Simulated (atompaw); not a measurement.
# B: PAW (atompaw) pseudisation with PBE, non-relativistic reference atom.

- Element: boron (B)
- Generator: atompaw 4.2.0.5
- Type: PAW
- Functional: PBE
- Relativity: non-relativistic
- Frozen core: [He]
- Valence charge: 3
- Reference configuration: 2s2 2p1
- Partial waves: 2s (bound): rc 1.45 bohr; 2s channel at 3.15 Ry: rc 2.25 bohr; 2p (bound): rc 2.25 bohr; 2p channel at 0.6 Ry: rc 2.25 bohr; 3d channel at 0.5 Ry: rc 2.05 bohr; 3d channel at 3.15 Ry: rc 2.25 bohr
- Local potential: troulliermartins scheme with l = 3 at 1 Ry, radius 1.65 bohr
- Core correction: smooth core density matched at 1.80 bohr
- Augmentation charge: besselshape compensation charge, radius 2.20 bohr; PAW radius 2.25 bohr; waves and projectors: custom rrkj vanderbiltortho

All-electron outer shells of the reference configuration (PBE, non-relativistic, ld1.x):

```tsv
shell	level (eV)	outermost node (bohr)	outermost maximum (bohr)
2s	-9.44	0.46	1.52
2p	-3.61	–	1.57
```

Estimate the cutoffs (Ry, on a coarse ladder) from which the occupation-weighted sum of valence levels, in a spherical-Bessel basis at the reference potential, stays within 10 and 1 mRy of its value at 400 Ry.

10 Ry and 15 Ry.

What does a ghost test show?

No extra level below or beside the all-electron valence levels (s, p, d, f tested).

Is the overlap operator S = 1 + Σ q|β⟩⟨β| positive definite (Bessel basis up to 400 Ry)?

Yes: its lowest eigenvalue is 0.43 (d channel).

Which valence shell sets the plane-wave cutoff?

2p: its level needs 15 Ry to come within 1 mRy, against 12 Ry for 2s.

Timing: the atompaw run behind this needed 0.47 s on one thread (processor not recorded).
